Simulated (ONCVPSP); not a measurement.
**Er ONCV: all-electron and pseudo phase curves**

```json
{
  "Element": "erbium",
  "Generator": "ONCVPSP 4.0.1",
  "Type": "optimised norm-conserving Vanderbilt (ONCV)",
  "Functional": "PBEsol",
  "Relativity": "scalar-relativistic",
  "Frozen core": "[Kr] 4d10",
  "Valence charge": "22",
  "Reference configuration": "4f12 5s2 5p6 5d0.5 6s1.5",
  "Partial waves": "5s+6s: rc 1.70 bohr, ncon 4, nbas 8, qcut 6.1 1/bohr, 2 projectors; 5p: rc 1.95 bohr, ncon 4, nbas 9, qcut 6.6 1/bohr, 3 projectors, debl 2.5 Ha; 5d: rc 4.00 bohr, ncon 4, nbas 9, qcut 3.2 1/bohr, 1 projector; 4f: rc 1.35 bohr, ncon 4, nbas 9, qcut 11 1/bohr, local",
  "Local potential": "the f channel",
  "Core correction": "Teter function, fcfact 1.75, rcfact 1.45"
}
```

The phase is arctan(r·R′/R) of the radial function R(r), unwrapped; energies in Ha, scanned from -3 to 5 Ha. A pole is an energy at which the radial function vanishes at the test radius. The pseudo phase is shifted by a multiple of π to meet the all-electron one at the reference energy, and phase errors are pseudo minus all-electron; the curves can meet again beyond the range given. Levels narrower than the energy grid can be missing from the lists of poles.

Question: For each channel, where are the poles, and over which energies does the pseudopotential scatter like the atom?

Answer:

| channel | radius (bohr) | reference energy (Ha) | poles, all-electron | poles, pseudo | unbroken range about the reference energy with phases within 0.05 rad | phase error 1 Ha above the reference energy (rad) |
| --- | --- | --- | --- | --- | --- | --- |
| s | 1.72 | -0.14 | -1.04 | -1.04 | the whole range | -0.000 |
| p | 1.98 | -0.96 | -0.27 | -0.27 | the whole range | -0.000 |
| d | 4.06 | -0.03 | 0.10, 1.26, 3.26 | 0.10, 1.61, 3.87 | below 0.2 | +0.100 |
| f | 1.37 | -0.11 | 0.35 | 0.47 | -0.3 to 0.4 | +0.111 |

Note: ghosts flagged at negative energy: s at -314.5 eV, d at -873.4 eV; GHOST(+) flagged for p at 124.6 eV. A true bound ghost makes a file unfit for plane-wave use.

Phases in the p channel:

| E (Ha) | all-electron | pseudo |
| --- | --- | --- |
| -2.98 | 1.216 | 1.216 |
| -2.76 | 1.179 | 1.179 |
| -2.54 | 1.131 | 1.131 |
| -2.32 | 1.061 | 1.061 |
| -2.10 | 0.953 | 0.953 |
| -1.88 | 0.766 | 0.766 |
| -1.66 | 0.401 | 0.401 |
| -1.44 | -0.250 | -0.250 |
| -1.22 | -0.865 | -0.865 |
| -1.00 | -1.196 | -1.196 |
| -0.78 | -1.371 | -1.371 |
| -0.56 | -1.478 | -1.478 |
| -0.34 | -1.552 | -1.552 |
| -0.12 | -1.609 | -1.609 |
| 0.10 | -1.658 | -1.658 |
| 0.32 | -1.703 | -1.703 |
| 0.54 | -1.747 | -1.747 |
| 0.76 | -1.795 | -1.795 |
| 0.98 | -1.851 | -1.851 |
| 1.20 | -1.918 | -1.918 |
| 1.42 | -2.008 | -2.008 |
| 1.64 | -2.136 | -2.136 |
| 1.86 | -2.333 | -2.333 |
| 2.08 | -2.651 | -2.651 |
| 2.30 | -3.119 | -3.119 |
| 2.52 | -3.602 | -3.602 |
| 2.74 | -3.943 | -3.942 |
| 2.96 | -4.152 | -4.152 |
| 3.18 | -4.284 | -4.284 |
| 3.40 | -4.374 | -4.374 |
| 3.62 | -4.438 | -4.438 |
| 3.84 | -4.486 | -4.486 |
| 4.06 | -4.523 | -4.523 |
| 4.28 | -4.554 | -4.554 |
| 4.50 | -4.579 | -4.579 |
| 4.72 | -4.601 | -4.601 |
| 4.94 | -4.619 | -4.619 |

The ONCVPSP run behind this took 4.4 s (wall time) on one thread (processor not recorded).
